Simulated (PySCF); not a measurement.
## Vertical excitation energies

C4H7NPS (charge +1).
Cartesian coordinates in Å at the GFN2-xTB level; atoms count from 1:
```xyz
14
C4H7NPS angstrom
N     -2.1771   -0.5362    0.5810
P     -1.3869    0.2432   -0.6190
C      0.3396    0.2566   -0.2466
C      1.0076   -0.8512    0.3502
C      2.3298   -0.6057    0.5129
S      2.7874    0.9524   -0.0490
C      1.1951    1.3027   -0.5213
H     -1.9555   -0.2856    1.5393
H     -3.1570   -0.7676    0.4578
H     -1.7199   -0.4740   -1.7486
H     -1.8047    1.5399   -0.8773
H      0.5184   -1.7658    0.6323
H      3.0695   -1.2565    0.9357
H      0.9530    2.2474   -0.9694
```

Computed, not measured: PySCF 2.14.0, density-fitted response routines, TDDFT PBE0/def2-SVPD, vertical, gas phase, core orbitals frozen in the response.

Task: List the vertical singlet excitations with oscillator strengths and describe the spectrum.

Result: 

```tsv
state	E (eV)	λ (nm)	ν̃ (cm⁻¹)	f	main configurations (H = HOMO, L = LUMO)
S1	5.12	242.4	41260	0.020	H→L (93%)
S2	5.64	219.8	45500	0.132	H-1→L (77%), H→L+1 (16%)
S3	6.02	206.1	48520	0.146	H→L+1 (72%), H-1→L (11%)
S4	6.33	196.0	51020	0.022	H-1→L+1 (77%), H→L+2 (16%)
S5	6.47	191.6	52190	0.043	H→L+2 (61%), H→L+4 (13%), H→L+3 (10%)
S6	6.62	187.2	53430	0.031	H→L+4 (70%), H→L+5 (13%)
S7	6.74	184.0	54350	0.0099	H-2→L (92%)
S8	6.85	181.0	55250	0.0043	H-1→L+2 (83%), H-1→L+4 (10%)
```

Triplets, Tamm–Dancoff:

```tsv
state	E (eV)	λ (nm)	main configurations (H = HOMO, L = LUMO)
T1	3.71	333.9	H→L (80%), H→L+1 (12%)
T2	4.40	281.9	H-1→L (88%)
T3	4.71	263.4	H→L+1 (57%), H→L+3 (17%), H→L (10%)
```

The lowest singlet comes at 242 nm (494 kJ/mol) in the ultraviolet; it is weak; its leading configuration is HOMO→LUMO (93%). The strongest level in the table is S3 at 6.02 eV (206 nm, f = 0.146). Löwdin shares by element: HOMO carbon 85%; LUMO carbon 38% or more, phosphorus 18%, sulfur 18% (atoms not listed hold the other 26%). Orbital energies (eV): HOMO-3 -14.26, HOMO-2 -13.55, HOMO-1 -11.99, HOMO -11.48, LUMO -5.55, LUMO+1 -4.64, LUMO+2 -4.02. Weighted by f, the mean energy of these states is 5.99 eV. Of the 8 states listed, 6 reach f = 0.01 and none stays under 0.0005. Only the lowest 8 singlets were computed, as vertical energies without vibronic structure.

One conformer stands for the species.

The TDDFT PBE0/def2-SVPD run behind this (14 atoms in its input) took 33 s of wall time on one thread of Arm Neoverse V1, with a peak memory of 0.84 GiB. The host was shared with other jobs.
